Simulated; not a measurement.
Results of a calculation; reference values are marked as such.
Species: Ds. Configuration: [Rn] 5f14 6d8 7s1 7p1 (a chosen configuration; the ground configuration is not known). Code: a radial shooting solver on a logarithmic mesh with Libxc functionals. Model: Dirac Kohn-Sham, PBE, spin-unpolarised, spherical densities, finite nucleus; open shells fill j = l - 1/2 first; Fermi nuclear charge, rms radius 6.05 fm (estimated from 0.836 A^(1/3) + 0.57 fm).

X-ray form factor f0, the Fourier transform of the density (f0(0) = 110):

sin(theta)/lambda (1/angstrom),f0 (electrons)
0.05,108.492
0.1,104.632
0.15,99.621
0.2,94.305
0.25,89.103
0.3,84.176
0.4,75.302
0.5,67.696
0.6,61.228
0.8,51.088
1,43.736
1.25,37.090
1.5,32.066
2,24.255

Timing: the calculation behind this took 0.31 s (wall time) on one thread (processor not recorded).
